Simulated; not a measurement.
# One elementary step

Start structure (CH6ClNSi, closed shell), relaxed at PBE0-D4/def2-TZVP:

```xyz
10
angstrom
Si 0.7782 -0.8343 -0.7712
H 0.4908 -1.5087 -2.0555
N -0.5999 0.0450 -0.3153
C -0.7520 0.7012 0.9681
H -1.1556 0.4575 -1.0486
H 1.1339 -1.7632 0.3240
Cl 2.4805 0.3116 -1.0775
H -0.2009 0.1435 1.7290
H -0.3735 1.7297 0.9734
H -1.8016 0.7177 1.2737
```

The step: CH₆ClNSi ([CH3][NH][SiH2][Cl]) → CH₄ClNSi ([CH3][N][SiH][Cl]) + H₂; bonds formed: H2–H5; bonds broken: Si1–H2, N3–H5. Computed with an electronic-structure code (basis: def2-TZVPP and def2-QZVPP); correlated methods freeze the cores. Extrapolation: Hartree–Fock as exp(−7.88 √X), correlation as X^−2.97. Energies below are by CCSD(T) at an estimated basis limit (MP2 extrapolated from triple and quadruple zeta, plus CCSD(T) − MP2 in triple zeta).

Task: What are the electronic barrier and the energy of the step, from the start structure to the end structure? (Judge from chemistry; the value comes from the calculation.)

Result: Computed: Barrier 343.8 kJ/mol; step energy 238.7 kJ/mol (uphill); reverse barrier, their difference, 105.1 kJ/mol. Barrier and step energy count from the start structure, the reverse barrier from the end structure.

The saddle point: One imaginary mode of 1086i cm⁻¹.
```json
{"pair": "H2–H5", "start (Å)": "2.76", "saddle (Å)": "0.90", "end (Å)": "0.75"}
{"pair": "Si1–H2", "start (Å)": "1.48", "saddle (Å)": "1.76", "end (Å)": "3.27"}
{"pair": "N3–H5", "start (Å)": "1.01", "saddle (Å)": "1.61", "end (Å)": "3.54"}
```

Zero-point energy (harmonic, PBE0-D4): ZPE is 193.6 kJ/mol at the start and 175.2 kJ/mol at the saddle, so the barrier goes from 343.8 to 325.4 kJ/mol.

The T1 diagnostic stays at or below 0.016.

Labels in which every atom is bracketed show which atoms are joined, not bond orders.

For scale, one of the runs: CCSD(T)/def2-TZVPP, 230 basis functions, launched by `dft run in.yaml --threads 4 --pin off --events-out ev --progress --plain --max-ram 9574MiB`. Hardware: 4 CPU threads of an Intel Xeon 6975P-C, shared host. Wall time 23 s; peak host memory 4.2 GiB.
